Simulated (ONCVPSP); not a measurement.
PBE ONCV dataset for Pd (Z = 46), fully relativistic all-electron reference.

- Element: palladium (Pd)
- Generator: ONCVPSP 4.0.1
- Type: optimised norm-conserving Vanderbilt (ONCV)
- Functional: PBE
- Relativity: fully relativistic
- Frozen core: [Kr]
- Valence charge: 10
- Reference configuration: 4d10
- Partial waves: s scattering state at 0.02 Ha: rc 1.75 bohr, ncon 4, nbas 7, qcut 3.7 1/bohr, 1 projector; p scattering state at 0.35 Ha: rc 1.45 bohr, ncon 3, nbas 7, qcut 5.3 1/bohr, 3 projectors, debl 2.6 Ha; 4d: rc 1.65 bohr, ncon 4, nbas 8, qcut 8.4 1/bohr, 3 projectors, debl 0.4 Ha
- Local potential: polynomial inside 1.00 bohr (lpopt 5, dvloc0 3 Ha)
- Core correction: Teter function, fcfact 3.25, rcfact 1.5

Open shells are filled in proportion to 2j + 1.

All-electron outer shells of the reference configuration (PBE, scalar-relativistic, ld1.x):

```csv
shell,level (eV),outermost node (bohr),outermost maximum (bohr)
4d,-4.05,0.45,1.10
```

Is a potential produced?

No. ONCVPSP 4.0.1 stopped with "optimize: ERROR ps0norm > uunorm, code will stop": the continuity conditions at rc already need more norm inside rc than the all-electron wave has, so norm conservation cannot be met. It happened in the s channel.

Timing: the ONCVPSP run behind this lasted 0.3 s of wall time on one thread (processor not recorded).
